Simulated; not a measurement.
Series W(S)2X2: PBE0-D4/def2-TZVP single points on relaxed structures, gas phase. Core potentials for W, no spin–orbit coupling. Names give formal oxidation states. The structures are stationary points that may keep the symmetry of their start. Remarks come from the PBE and PBE0 runs and from stability tests at other levels; not every state was tested. HOMO above LUMO (over both spins in singlets and doublets, within one spin in higher multiplets; at PBE or PBE0), or a gap under 0.15 eV within one spin, warns that the state may not be the lowest or that an electron is smeared out.

Task: Estimate the order by LUMO (eV), lowest first.
A. WS2(OH)2 (WS2O2H2) (singlet)
B. WS2F2 (singlet)
C. WS2(SMe)2 (C2H6S4W) (singlet)
D. WS2(OMe)2 (C2H6O2S2W) (singlet)
E. WS2(NH2)2 (WS2N2H4) (singlet)

Result: B (-3.44), C (-3.04), A (-2.70), E (-2.58), D (-2.42).

In full:

```
                species  atoms    state            geometry  HOMO (eV)  LUMO (eV)  gap (eV)  vertical IE (eV)  vertical triplet (eV)  point group (within 0.1 Å)                                                                                                                                           remarks
                  WS2F2      5  singlet     PBE-D4/def2-SVP      -7.82      -3.44      4.39              9.76                   2.25                         C2v                                                                                                                                                 –
     WS2(OH)2 (WS2O2H2)      7  singlet  r2SCAN-D4/def2-SVP      -7.23      -2.70      4.54              9.11                   2.57                          C2                                                                                                                                                 –
    WS2(NH2)2 (WS2N2H4)      9  singlet     PBE-D4/def2-SVP      -7.05      -2.58      4.46              8.87                   2.51                         C2v                                 gap within one spin near zero at PBE or PBE0 (+1 doublet), gap within one spin near zero at PBE or PBE0 (triplet)
    WS2(SMe)2 (C2H6S4W)     13  singlet     PBE-D4/def2-SVP      -7.15      -3.04      4.11              8.71                   2.39                           –  restricted SCF unstable in HF, gap within one spin near zero at PBE or PBE0 (+1 doublet), gap within one spin near zero at PBE or PBE0 (triplet)
  WS2(OMe)2 (C2H6O2S2W)     13  singlet     PBE-D4/def2-SVP      -6.82      -2.42      4.40              8.55                   2.32                           –                                                                                                                                                 –
WS2(NMe2)2 (C4H12N2S2W)     21  singlet     PBE-D4/def2-SVP      -6.49      -2.43      4.06              7.91                   2.38                           –                                                                                                                                                 –
```

The gap (eV) runs from 4.06 (WS2(NMe2)2) to 4.54 (WS2(OH)2). The vertical IE (eV) runs from 7.91 (WS2(NMe2)2) to 9.76 (WS2F2). The vertical triplet (eV) runs from 2.25 (WS2F2) to 2.57 (WS2(OH)2).

Wall times, where recorded: PBE0-D4/def2-TZVP single point (19 runs, 5 to 21 atoms), 3.7 to 34 s each on 2 to 4 threads, plus one NVIDIA H100 GPU for 7 of the runs; PBE-D4/def2-SVP relaxation (5 runs, 5 to 21 atoms), 6 s to 1.9 min each on 2 to 4 threads, plus one NVIDIA H100 GPU for one of the runs; r2SCAN-D4/def2-SVP relaxation (7 atoms), 95 s on 4 threads. They ran on 2 to 4 threads of various AMD EPYC, Arm Neoverse and Intel Xeon processors, plus one NVIDIA H100 GPU for 8 of the runs. Launch command of the longest: `dft run in.yaml --threads 2 --pin off --events-out ev --progress --plain --max-ram 32768MiB --backend cpu`. This isn't a like-for-like benchmark. The hosts and some GPUs were shared, and the program was a development build.
